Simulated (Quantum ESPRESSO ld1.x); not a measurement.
Rn4+, configuration [Hg] 6p2 (the NIST ground configuration).

All-electron calculation, non-relativistic Kohn-Sham, PBE, spin-unpolarised, spherical densities, point nucleus; relativity is left out, which matters for an element this heavy. Program: ld1.x of Quantum ESPRESSO 7.5.

Energy parts (hartree):
| part | energy |
|---|---|
| total | -21866.894 |
| kinetic | 21862.200 |
| electron-nucleus | -51840.568 |
| Hartree | 8501.293 |
| exchange-correlation | -389.820 |

Orbitals (lengths in bohr, moments of r in powers of bohr; <r^-3> diverges for s and p1/2; r(max) is where P^2 peaks):
| orbital | occ. | eigenvalue (hartree) | r(max) | <r^-3> | <r> |
|---|---|---|---|---|---|
| 1s | 2 | -3208.41 | 0.012 | - | 0.01759 |
| 2s | 2 | -548.433 | 0.063 | - | 0.07383 |
| 2p | 6 | -529.238 | 0.049 | 22770 | 0.06231 |
| 3s | 2 | -135.009 | 0.172 | - | 0.1849 |
| 3p | 6 | -125.772 | 0.162 | 5069 | 0.1757 |
| 3d | 10 | -108.525 | 0.126 | 914.2 | 0.1527 |
| 4s | 2 | -32.8537 | 0.377 | - | 0.4002 |
| 4p | 6 | -28.7119 | 0.377 | 1256 | 0.4013 |
| 4d | 10 | -21.0317 | 0.366 | 204.7 | 0.4017 |
| 4f | 14 | -10.5165 | 0.317 | 49.50 | 0.3992 |
| 5s | 2 | -7.45367 | 0.801 | - | 0.8587 |
| 5p | 6 | -5.96741 | 0.840 | 263.4 | 0.9072 |
| 5d | 10 | -3.45616 | 0.932 | 33.01 | 1.053 |
| 6s | 2 | -2.01353 | 1.78 | - | 1.931 |
| 6p | 2 | -1.61276 | 1.98 | 43.69 | 2.149 |

The highest occupied level is 6p at -43.885 eV. For comparison, the ionisation energy in NIST's Atomic Spectra Database is 53 eV (theoretical). In exact Kohn-Sham theory the highest level is minus the ionisation energy, but local and semilocal functionals leave it too shallow, through self-interaction and a potential that decays too fast; potentials with the right tail come closer. Virial ratio -V/T = 2.00021. The density falls to 0.001 e/bohr^3 at r = 3.67 bohr. Summed over all electrons, <r^2> = 44.92 bohr^2, which gives a Langevin (diamagnetic) susceptibility term of -35.6 x 10^-6 cm^3/mol.

Beside tabulated values, note that spin-unpolarised runs miss the spin-polarisation part of the exchange energy of open shells.

Run time: the run behind this took 0.91 s of wall time on one thread (processor not recorded).
